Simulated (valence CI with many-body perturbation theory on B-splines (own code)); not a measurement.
The numbers below are computed, except where a source is named.
# Tl LXVIII: what the settings do

Method: relativistic CI+MBPT: four valence electrons over a frozen Dirac-Fock core [Ne], a basis of 6 s, 6 p, 5 d, 3 f, 1 g functions for each j, with the one-electron correlation potential Σ1 (screened to all orders), the two-electron term Σ2, the three-electron term Σ3, Breit, model QED; selected single and double excitations, second order for the rest, scaled by the run's own slope (own B-spline code, finite nucleus).

No measured spectrum was set against this ion. As an estimate, large intervals hold to a few tenths of a per cent, small ones and those within an open d or f shell to about a per cent.

The reference run has the lowest level (3s^2 3p1/2^2) J=0 and an ionisation energy of 8261.23 eV. Its largest variational space holds 9998 state functions.

Levels are named by their leading jj configuration (3d3/2^4 stands for four electrons in 3d with j = 3/2), which in mixed levels can hold well under half, so a name can repeat and another be missing.

Changed runs:
A. logarithmic knot step 0.27 → 0.4
B. scale of Σ1 1 → 0; scale of Σ2 1 → 0; three-electron term on → off
C. correlating orbitals by l 3 3 3 2 1 → 1 6 1 0 1; highest l in the core sums 6 → 3
D. box radius (bohr) 1.2395 → 0.34 (bad on purpose)

Excitation energies of the reference run in cm⁻¹, and shifts in cm⁻¹:

| Level | Reference | A | B | C |
| --- | --- | --- | --- | --- |
| (3s^2 3p1/2 3p3/2) J=1 | 4377660 | -5.5 | -3517 | -554 |
| (3s^2 3p1/2 3p3/2) J=2 | 4460350 | -5.3 | -3128 | -57 |
| (3s 3p1/2^2 3p3/2) J=2 | 5960340 | -19 | -901 | -922 |
| (3s 3p1/2^2 3p3/2) J=1 | 6199460 | -16 | +1323 | -314 |
| (3s^2 3p1/2 3d3/2) J=2 | 6368650 | -4.4 | +1437 | -833 |
| (3s^2 3p1/2 3d3/2) J=1 | 6782860 | -6.9 | +8112 | +593 |
| (3s^2 3p1/2 3d5/2) J=2 | 7546120 | -6.2 | +2890 | -514 |
| (3s^2 3p1/2 3d5/2) J=3 | 7560520 | -6.0 | +1938 | -94 |
| (3s 3p1/2^2 3d3/2) J=1 | 7991040 | -17 | +4940 | -782 |
| (3s 3p1/2^2 3d3/2) J=2 | 8059120 | -17 | +5415 | -520 |
| (3s^2 3p3/2^2) J=2 | 8904200 | -11 | -6516 | -420 |
| (3s^2 3p3/2^2) J=0 | 9087890 | -11 | -5777 | +159 |
| Ionisation energy (eV) | 8261.23 | -0.0018 | -1.15 | -0.14 |

Run D: It gave no result. The program said: "need at least one array to concatenate".

Time and hardware: 5 timed runs behind this (1 unconverged or failed) lasted 4.5 to 13 s of wall time each (median 11 s), on one thread of Arm Neoverse V1. The hosts were shared, so the times are rough.
